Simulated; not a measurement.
Someone meant to run WB97X/STO-3G on I3Si (SMILES I[Si](I)I), doublet, at a GFN2-xTB geometry (all electrons, no relativity).

Input for the program:
Input:
```yaml
crystal:
  periodic: [false, false, false]
  atoms:
    - {symbol: I, position_ang: [-1.93127252, -1.33453319, -0.03701836]}
    - {symbol: Si, position_ang: [0.01593701, -0.00484828, 0.77588505]}
    - {symbol: I, position_ang: [2.11920502, -1.00358043, -0.11814888]}
    - {symbol: I, position_ang: [-0.19214227, 2.33939430, -0.04978353]}
basis:
  gaussian:
    orbitals: STO-3G
hamiltonian:
  xc: {name: wB97X}
```

The log (banner, timings and long lists left out):

```
Functional definition: wB97X
943 factors; integrals over basis functions are off by at most 1.5e-5 eV
207 factors; integrals over basis functions are off by at most 3.5e-7 eV
mean field evaluation 1: about -567224.4910 eV, gradient 2.6e1 eV
mean field evaluation 2: about -567224.5524 eV, gradient 2.6e1 eV
mean field evaluation 4: about -567229.0850 eV, gradient 1.3e0 eV
mean field evaluation 8: about -567229.1544 eV, gradient 1.9e-2 eV
mean field evaluation 16: about -567186.7178 eV, gradient 1.1e2 eV
mean field -567229.15435720 eV, -20845.2869408972 hartree, gradient 3.9e-5 eV, S^2 0.750000; 0 other end points of the search recorded, 0 dependent functions left out
reference -567229.15433924 eV, -20845.2869402372 hartree; 87, 86 occupied and 3, 4 virtual orbitals, 943 factors
Total energy: -567229.15433924 eV, -20845.2869402372 hartree
```

Task: Diagnose this run.

Result: The magnetization block was left out for an open shell. The run ends without an error, but with the result of another method (restricted open-shell): -20845.28694 Eh against -20845.28765 Eh for the correct input (0.448 kcal/mol). Signs: <S^2> 0.75 in place of 0.76. Mend: spin_polarized with the unpaired electrons.
```diff
   xc: {name: wB97X}
+magnetization: {spin_polarized: true, initial_magnetization: 1}
```
